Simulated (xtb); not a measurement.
C₂F₃O₂, charge -1, quintet, at a GFN2-xTB geometry of the parent state (a state made from the parent by changing its charge; the spin is typed, not shown lowest); GFN1-xTB run with xtb.

The xtb input:
```
$ xtb mol.xyz --gfn 1 --chrg -1 --uhf 4 --json

# file mol.xyz
7

O      1.46064015    -1.26075785     0.19324123
C      1.11662273    -0.10515873     0.01193788
O      1.70559003     0.94756873    -0.16051919
C     -0.52725742     0.05945993    -0.00506733
F     -1.12424353    -0.41863818     1.11869787
F     -0.96678271     1.33724450    -0.11999282
F     -1.11631080    -0.60975015    -1.03237168
```

Output, abridged:

```
   ID    Z sym.   atoms
    1    8 O      1, 3
    2    6 C      2, 4
    3    9 F      5-7

           -------------------------------------------------
          |                Calculation Setup                |
           -------------------------------------------------

           -------------------------------------------------
          |                 G F N 1 - x T B                 |
           -------------------------------------------------

          ...................................................
          :                      SETUP                      :
          :.................................................:
          :  # basis functions                  28          :
          :  # atomic orbitals                  28          :
          :  # shells                           14          :
          :  # electrons                        42          :
          :  # halogen bonds                     0          :
          :  max. iterations                   250          :
          :  Hamiltonian                  GFN1-xTB          :
          :  restarted?                      false          :
          :  GBSA solvation                  false          :
          :  PC potential                    false          :
          :  electronic temp.          300.0000000     K    :
          :  accuracy                    1.0000000          :
          :  -> integral cutoff          0.2500000E+02      :
          :  -> integral neglect         0.1000000E-07      :
          :  -> SCF convergence          0.1000000E-05 Eh   :
          :  -> wf. convergence          0.2000000E-04 e    :
          :  Broyden damping             0.4000000          :
          :  net charge                         -1          :
          :  unpaired electrons                  4          :
          ...................................................

 iter      E             dE          RMSdq      gap      omega  full diag
   1    -28.7378921 -0.287379E+02  0.687E+00    1.47       0.0  T
   2    -28.7781750 -0.402829E-01  0.391E+00    0.91       1.0  T
   3    -28.7771959  0.979095E-03  0.120E+00    1.12       1.0  T
   4    -28.7775209 -0.325040E-03  0.356E-01    0.99       1.0  T
   5    -28.7790805 -0.155957E-02  0.351E-02    1.00       1.1  T
   6    -28.7790964 -0.159147E-04  0.304E-03    1.01      12.4  T
   7    -28.7790965 -0.424973E-07  0.114E-03    1.01      33.3  T
   8    -28.7790965 -0.394813E-08  0.324E-04    1.01     116.7  T
   9    -28.7790965 -0.223839E-09  0.619E-06    1.01    6103.9  T
  10    -28.7790965 -0.309086E-12  0.127E-06    1.01   29738.0  T

   *** convergence criteria satisfied after 10 iterations ***

         :::::::::::::::::::::::::::::::::::::::::::::::::::::
         ::                     SUMMARY                     ::
         :::::::::::::::::::::::::::::::::::::::::::::::::::::
         :: total energy             -28.679731010584 Eh    ::
         :: gradient norm              0.403688415932 Eh/a0 ::
         :: HOMO-LUMO gap              1.009316924853 eV    ::
         ::.................................................::
         :: SCC energy               -28.779096456915 Eh    ::
         :: -> electrostatic           0.203670047794 Eh    ::
         :: repulsion energy           0.101100886314 Eh    ::
         :: dispersion energy         -0.001735439983 Eh    ::
         :: halogen bond corr.         0.000000000000 Eh    ::
         :: add. restraining           0.000000000000 Eh    ::
         :: total charge              -1.000000000000 e     ::
         :::::::::::::::::::::::::::::::::::::::::::::::::::::

           -------------------------------------------------
          |                Property Printout                |
           -------------------------------------------------

    * Orbital Energies and Occupations

         #    Occupation            Energy/Eh            Energy/eV
      -------------------------------------------------------------
         1        2.0000           -0.6835791             -18.6011
       ...           ...                  ...                  ...
        11        2.0000           -0.4135483             -11.2532
        12        2.0000           -0.3978955             -10.8273
        13        2.0000           -0.3790706             -10.3150
        14        2.0000           -0.3678824             -10.0106
        15        2.0000           -0.3677986             -10.0083
        16        2.0000           -0.3481239              -9.4729
        17        2.0000           -0.3476642              -9.4604
        18        2.0000           -0.3473265              -9.4512
        19        1.9990           -0.3369985              -9.1702
        20        1.0010           -0.3238253              -8.8117
        21        1.0000           -0.2440619              -6.6413
        22        1.0000           -0.0123278              -0.3355
        23        1.0000            0.1619439               4.4067 (HOMO)
        24                          0.1990356               5.4160 (LUMO)
        25                          0.2186437               5.9496
        26                          0.2727320               7.4214
        27                          0.6375409              17.3484
        28                          1.0706489              29.1338
      -------------------------------------------------------------
                  HL-Gap            0.0370917 Eh            1.0093 eV
             Fermi-level           -0.0749611 Eh           -2.0398 eV

  Mulliken/CM5 charges         n(s)   n(p)   n(d)
     1O    -0.44090 -0.47918   1.783  4.658  0.000
     2C     0.29230  0.36677   0.902  2.806  0.000
     3O    -0.44053 -0.47882   1.783  4.657  0.000
     4C     0.52601  0.58359   1.383  2.091  0.000
     5F    -0.31411 -0.33262   1.848  5.466  0.000
     6F    -0.30694 -0.32541   1.845  5.462  0.000
     7F    -0.31583 -0.33433   1.849  5.467  0.000

Wiberg/Mayer (AO) data.
largest (>0.10) Wiberg bond orders for each atom

 ---------------------------------------------------------------------------
     #   Z sym  total        # sym  WBO       # sym  WBO       # sym  WBO
 ---------------------------------------------------------------------------
     1   8 O    1.723 --     2 C    1.264     3 O    0.325
     2   6 C    3.129 --     3 O    1.265     1 O    1.264     4 C    0.470
     3   8 O    1.720 --     2 C    1.265     1 O    0.325
     4   6 C    3.154 --     6 F    0.868     5 F    0.853     7 F    0.850
                             2 C    0.470
     5   9 F    1.038 --     4 C    0.853
     6   9 F    1.046 --     4 C    0.868
     7   9 F    1.035 --     4 C    0.850
 ---------------------------------------------------------------------------

Topologies differ in total number of bonds
Writing topology from bond orders to xtbtopo.mol

 dipole moment from electron density (au)
     X       Y       Z
  -0.6232   0.0896  -0.0039  total (Debye):    1.600

           -------------------------------------------------
          | TOTAL ENERGY              -28.679731010584 Eh   |
          | GRADIENT NORM               0.403688415932 Eh/α |
          | HOMO-LUMO GAP               1.009316924853 eV   |
           -------------------------------------------------

normal termination of xtb
```
